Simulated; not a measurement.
All-electron atom: La4+ in [Kr] 4d8 5s2 5p5 4f2 (not the ground configuration). Calculated with a radial shooting solver on a logarithmic mesh with Libxc functionals: scalar-relativistic Kohn-Sham, r2SCAN, spin-polarised, spherical densities, finite nucleus; open shells are filled with parallel spins first (spin-orbit coupling, left out, can overturn this in heavy ions); meta-GGA in the generalised Kohn-Sham scheme; Fermi nuclear charge, rms radius 4.855 fm.

Local quantities along the radius. ELF = 1/(1 + alpha^2) is the electron localisation function; alpha = (tau - tau_W)/tau_unif compares the Pauli kinetic energy density with that of the uniform gas (summed over spins); -r V(r) is the screened charge that the Kohn-Sham potential of spin up presents (atomic units). tau is taken from the large components.

r (bohr)    ELF    alpha  -r V(r)
0.001172  0.999  0.02394    56.70
0.001343  0.999  0.02416    56.65
0.001551  0.999  0.02456    56.59
0.001792  0.999  0.02516    56.51
0.002069  0.999  0.02600    56.43
0.002371  0.999  0.02705    56.34
0.002738  0.999  0.02850    56.23
0.003162  0.999  0.03038    56.10
0.003651  0.999  0.03280    55.95
0.004183  0.999  0.03574    55.79
0.004831  0.998  0.03976    55.60
0.00558   0.998  0.04504    55.38
0.006444  0.997  0.05207    55.12
0.007383  0.996  0.06098    54.85
0.008526  0.995  0.07390    54.52
0.009847  0.992  0.09213    54.15
0.01137   0.986   0.1185    53.73
0.01303   0.977   0.1551    53.28
0.01505   0.956   0.2133    52.75
0.01738   0.916   0.3032    52.16
0.02007   0.836   0.4425    51.48
0.02318   0.702   0.6515    50.69
0.02655   0.542   0.9188    49.82
0.03067   0.398    1.229    48.85
0.03541   0.327    1.435    47.85
0.0409    0.338    1.400    46.75
0.04686   0.420    1.175    45.59
0.05412   0.555   0.8963    44.33
0.0625    0.677   0.6911    42.91
0.07218   0.742   0.5890    41.36
0.08269   0.743   0.5876    39.77
0.0955    0.669   0.7036    37.98
0.1103    0.514   0.9716    36.04
0.1274    0.364    1.322    34.05
0.1459    0.327    1.435    32.05
0.1685    0.425    1.163    30.11
0.1946    0.601   0.8143    28.10
0.2248    0.728   0.6115    26.01
0.2575    0.760   0.5617    23.98
0.2974    0.685   0.6788    21.92
0.3435    0.442    1.123    19.72
0.3967    0.220    1.882    17.86
0.4581    0.249    1.734    15.96
0.5249    0.501   0.9980    14.61
0.6061    0.710   0.6396    13.03
0.7       0.734   0.6023    11.45
0.8085    0.624   0.7761    10.04
0.9262    0.426    1.162    8.818
1.07      0.277    1.616    7.777
1.235     0.317    1.469    7.054
1.427     0.524   0.9523    6.429
1.635     0.695   0.6622    5.965
1.888     0.748   0.5810    5.554
2.18      0.688   0.6732    5.212
2.518     0.506   0.9886    4.744
2.885     0.250    1.731    4.364
3.331     0.063    3.842    4.169
3.847     0.009    10.55    4.179
4.443     0.001    36.67    4.103
5.09      0.000    152.6    4.046

On this mesh the ELF has minima near r = 0.035, 0.15, 0.40, 1.1 bohr, which separate the shells, and maxima near 0.083 (0.74), 0.26 (0.76), 0.70 (0.73), 1.9 (0.75).

Time and hardware: the calculation behind this took 0.2 s of wall time on one thread (processor not recorded).
